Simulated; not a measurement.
System: SiNH2F3, charge 0, singlet. SiNH2F3 (SMILES N[Si](F)(F)F).
B3LYP-D3(BJ)/def2-TZVP minimum from the program:
```xyz
7

N      1.6372    -0.3018    -0.0915
Si    -0.0080     0.0012     0.0017
F     -0.7847    -0.9876    -0.9551
F     -0.2959     1.4991    -0.4104
F     -0.6624    -0.1835     1.4325
H      2.0113    -1.2324    -0.1698
H      2.3276     0.3766     0.1825
```
Charge 0, spin multiplicity 1.

Quantity: enthalpy of formation at 298 K (by atomisation, with harmonic B3LYP-D3(BJ) thermal terms and the atoms' measured values of the G2/97 table; no spin-orbit terms), in kcal/mol. Radicals and triplets start from unrestricted determinants; spin-orbit coupling is neglected. Correlated methods leave the cores frozen. Rows without X2C or -DK are non-relativistic. CBS(X,Y): correlation extrapolated as X^-3, Hartree-Fock from the larger set. A bracket is a step between two methods taken in the basis named. Functionals run without relativity, which enters their misses. 'core' is core correlation in cc-pwCVTZ (1s frozen past Ne), 'X2C' scalar relativity in cc-pVTZ-DK, both at CCSD(T). For partners of very few electrons the exact lower level stands in for a higher one.

```tsv
level	program	enthalpy of formation at 298 K (kcal/mol)	difference against the last row
B3LYP/def2-TZVPD	unnamed code	-300.2	17.3
CAM-B3LYP/def2-TZVPD	unnamed code	-311.9	5.6
wB97X-V/def2-TZVPD	unnamed code	-310.8	6.7
CCSD/cc-pV(Q+d)Z	unnamed code	-296.3	21.2
CCSDT(Q)/cc-pV(D+d)Z	unnamed code	-225.3	92.2
CCSD(T)/CBS(cc-pV(T+d)Z,cc-pV(Q+d)Z) + [CCSDT(Q) - CCSD(T)]/cc-pV(D+d)Z + core + X2C	unnamed code	-317.5	0.0
```
